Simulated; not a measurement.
Steps of a relaxation of C2H4GaNO (`O[C]1([GaH2])C=N1`) with RKS PBE0-D4/def2-TZVP.

```sh
$ dft run in.yaml --threads 4 --pin off --events-out ev --progress --plain --max-ram 10444MiB
```

```yaml
crystal:
  periodic: [false, false, false]
  atoms:
    - {symbol: O, position_ang: [0.082400, 0.089700, 1.103930]}
    - {symbol: C, position_ang: [-0.300220, 0.075380, -0.349960]}
    - {symbol: Ga, position_ang: [1.667880, -0.103010, -0.206780]}
    - {symbol: C, position_ang: [-1.682200, -0.216490, -0.634510]}
    - {symbol: N, position_ang: [-1.408400, 1.012490, -0.676980]}
    - {symbol: H, position_ang: [-0.631240, 0.414160, 1.671470]}
    - {symbol: H, position_ang: [2.537190, 1.174230, -0.157950]}
    - {symbol: H, position_ang: [2.225470, -1.541360, -0.035400]}
    - {symbol: H, position_ang: [-2.490880, -0.905100, -0.713820]}
basis:
  gaussian: {orbitals: def2-TZVP}
hamiltonian: {xc: pbe0, dispersion: d4}
relax: {f_tol: 0.005, max_steps: 150}
```

Positions (Å) and forces (eV/Å) along the path, 14 of 40 steps:

```xyz
9
step=1 energy=-58039.7215 eV
O     0.082    0.090    1.104   -0.926   -0.069   -0.056
C    -0.300    0.075   -0.350   -0.710   -0.029    0.646
Ga    1.668   -0.103   -0.207    0.221   -0.057   -0.389
C    -1.682   -0.216   -0.635    1.608    0.081    0.150
N    -1.408    1.012   -0.677    0.068    0.183   -0.072
H    -0.631    0.414    1.671    0.262    0.094    0.016
H     2.537    1.174   -0.158    0.080    0.228   -0.097
H     2.225   -1.541   -0.035    0.053   -0.176   -0.048
H    -2.491   -0.905   -0.714   -0.657   -0.255   -0.149
9
step=3 energy=-58039.9145 eV
O    -0.023    0.035    1.233   -0.460    0.056    0.253
C    -0.306    0.051   -0.206    0.318    0.015    0.616
Ga    1.662   -0.132   -0.227    0.084    0.097   -0.308
C    -1.623   -0.229   -0.642   -0.434   -0.245   -0.347
N    -1.347    1.004   -0.660   -0.072   -0.129    0.015
H    -0.655    0.535    1.783    0.288   -0.106   -0.436
H     2.491    1.202   -0.306   -0.055   -0.136    0.038
H     2.266   -1.573   -0.094   -0.005    0.096    0.023
H    -2.464   -0.894   -0.880    0.337    0.351    0.146
9
step=5 energy=-58039.9850 eV
O    -0.081   -0.006    1.283   -0.321    0.088    0.221
C    -0.296    0.038   -0.141    0.036   -0.104    0.037
Ga    1.666   -0.130   -0.274   -0.026    0.022   -0.111
C    -1.600   -0.240   -0.655    0.015    0.074    0.039
N    -1.328    0.993   -0.633    0.016   -0.101    0.064
H    -0.684    0.587    1.758    0.134   -0.039   -0.175
H     2.496    1.195   -0.330   -0.002   -0.033   -0.017
H     2.278   -1.562   -0.114    0.033    0.032   -0.034
H    -2.450   -0.875   -0.894    0.114    0.062   -0.025
9
step=8 energy=-58040.0426 eV
O    -0.305   -0.041    1.487   -0.207    0.241   -0.506
C    -0.286   -0.005    0.045   -0.132    0.033    0.421
Ga    1.650   -0.164   -0.301    0.069   -0.002   -0.026
C    -1.517   -0.251   -0.661    0.000    0.081    0.218
N    -1.245    0.974   -0.566    0.081   -0.104   -0.061
H    -0.772    0.758    1.780    0.138   -0.263   -0.043
H     2.462    1.167   -0.474    0.002   -0.019    0.008
H     2.344   -1.571   -0.284   -0.032    0.035   -0.005
H    -2.332   -0.867   -1.026    0.081   -0.002   -0.006
9
step=10 energy=-58040.0388 eV rejected
O    -0.324   -0.007    1.486   -0.072   -0.012   -0.159
C    -0.290    0.024    0.062    0.079   -0.062    0.040
Ga    1.648   -0.169   -0.315   -0.108    0.119    0.047
C    -1.507   -0.242   -0.655    0.055   -1.172    0.278
N    -1.262    0.972   -0.579    0.220    1.153   -0.038
H    -0.794    0.781    1.786    0.004    0.000    0.015
H     2.487    1.149   -0.423    0.040    0.010   -0.017
H     2.310   -1.586   -0.361   -0.010   -0.034   -0.021
H    -2.269   -0.921   -1.003   -0.209   -0.001   -0.145
9
step=11 energy=-58040.0553 eV
O    -0.326   -0.023    1.483    0.010    0.019   -0.006
C    -0.284    0.007    0.065   -0.039   -0.024    0.010
Ga    1.650   -0.161   -0.311    0.015    0.001    0.013
C    -1.508   -0.252   -0.643    0.055   -0.022    0.013
N    -1.236    0.973   -0.580   -0.009    0.029   -0.017
H    -0.800    0.762    1.783   -0.016    0.000    0.020
H     2.483    1.158   -0.459   -0.002   -0.001   -0.006
H     2.326   -1.575   -0.327   -0.007   -0.005   -0.020
H    -2.304   -0.889   -1.012   -0.008    0.003   -0.007
9
step=13 energy=-58040.0574 eV
O    -0.337   -0.002    1.499    0.021    0.016   -0.009
C    -0.280    0.014    0.083   -0.008   -0.022    0.032
Ga    1.651   -0.161   -0.312    0.014   -0.014    0.009
C    -1.494   -0.258   -0.637    0.014   -0.022   -0.008
N    -1.226    0.970   -0.583   -0.018    0.024   -0.025
H    -0.841    0.769    1.785   -0.019   -0.002    0.017
H     2.496    1.150   -0.456   -0.001    0.007   -0.003
H     2.314   -1.581   -0.372   -0.005   -0.001   -0.014
H    -2.284   -0.900   -1.008    0.002    0.013    0.002
9
step=20 energy=-58040.0501 eV rejected
O    -0.350    0.458    1.517    0.584   -0.213    0.262
C    -0.206    0.105    0.170   -0.739    0.362    0.434
Ga    1.674   -0.191   -0.328    0.246    0.138    0.027
C    -1.366   -0.336   -0.548   -0.700   -1.422    0.223
N    -1.152    0.870   -0.754    0.378    0.959   -0.534
H    -1.245    0.726    1.763    0.002   -0.114   -0.430
H     2.672    0.991   -0.078    0.044   -0.050   -0.002
H     2.123   -1.548   -0.981   -0.075    0.056    0.000
H    -2.149   -1.076   -0.759    0.259    0.282    0.022
9
step=23 energy=-58040.1030 eV
O    -0.343    0.538    1.515    0.946   -0.248   -0.360
C    -0.216    0.118    0.186   -0.111    0.105    0.211
Ga    1.675   -0.170   -0.311    0.173    0.032   -0.052
C    -1.374   -0.368   -0.513   -0.127   -0.152    0.031
N    -1.127    0.824   -0.827    0.046   -0.014   -0.046
H    -1.252    0.709    1.718   -0.887    0.172    0.153
H     2.736    0.947    0.029   -0.111   -0.153   -0.016
H     2.055   -1.490   -1.094   -0.043    0.143    0.054
H    -2.153   -1.108   -0.702    0.113    0.115    0.024
9
step=24 energy=-58040.1260 eV
O    -0.365    0.609    1.508    0.124   -0.088   -0.158
C    -0.206    0.134    0.207   -0.063    0.106    0.039
Ga    1.681   -0.157   -0.312    0.050    0.003   -0.034
C    -1.348   -0.407   -0.481   -0.002    0.038   -0.018
N    -1.135    0.775   -0.852    0.126   -0.122    0.043
H    -1.301    0.770    1.666   -0.099    0.060    0.078
H     2.802    0.842    0.153   -0.086   -0.094   -0.011
H     1.971   -1.395   -1.248   -0.015    0.126    0.051
H    -2.101   -1.172   -0.640   -0.034   -0.029    0.012
9
step=31 energy=-58040.1591 eV
O    -0.370    0.801    1.409    0.035   -0.010   -0.015
C    -0.198    0.149    0.191   -0.115    0.003   -0.007
Ga    1.680   -0.147   -0.313    0.032    0.003   -0.026
C    -1.332   -0.528   -0.397    0.037    0.019    0.032
N    -1.161    0.589   -0.938    0.030    0.032    0.005
H    -1.305    0.993    1.544   -0.012    0.000   -0.008
H     2.844    0.441    0.548    0.006   -0.011    0.000
H     1.908   -0.973   -1.627    0.003    0.006    0.018
H    -2.066   -1.326   -0.417   -0.016   -0.042    0.001
9
step=32 energy=-58040.1559 eV rejected
O    -0.367    0.802    1.413   -0.093    0.026   -0.087
C    -0.204    0.164    0.187    0.259   -0.196    0.085
Ga    1.675   -0.146   -0.313    0.025    0.017   -0.003
C    -1.329   -0.528   -0.397    0.000   -0.028    0.044
N    -1.154    0.590   -0.934   -0.175    0.155   -0.114
H    -1.304    0.986    1.540   -0.029    0.058    0.083
H     2.842    0.441    0.546    0.015   -0.013    0.000
H     1.900   -0.979   -1.623    0.008    0.000    0.010
H    -2.059   -1.330   -0.420   -0.010   -0.019   -0.018
9
step=39 energy=-58040.1597 eV
O    -0.369    0.818    1.398    0.000    0.002    0.002
C    -0.203    0.160    0.183    0.003    0.004    0.000
Ga    1.679   -0.142   -0.316    0.001   -0.001   -0.001
C    -1.332   -0.537   -0.389   -0.004   -0.010    0.002
N    -1.177    0.579   -0.937    0.001    0.004   -0.001
H    -1.304    1.014    1.532    0.001   -0.001   -0.002
H     2.847    0.390    0.577   -0.001    0.000   -0.001
H     1.911   -0.934   -1.649   -0.001    0.001    0.001
H    -2.052   -1.349   -0.400   -0.001    0.002   -0.001
9
step=40 energy=-58040.1597 eV
O    -0.369    0.819    1.398    0.000    0.000    0.000
C    -0.203    0.160    0.183    0.001    0.001   -0.001
Ga    1.679   -0.142   -0.316    0.000    0.000    0.000
C    -1.332   -0.537   -0.388    0.001   -0.003    0.002
N    -1.177    0.579   -0.937    0.000    0.002    0.000
H    -1.304    1.014    1.531    0.000    0.000    0.000
H     2.847    0.388    0.578    0.000    0.000    0.000
H     1.911   -0.932   -1.650    0.000    0.000    0.000
H    -2.052   -1.349   -0.399   -0.001    0.000   -0.001
```

Hardware: 4 threads of an Arm Neoverse V1 on a shared host. Wall time 2.2 min, peak host memory 0.53 GiB.
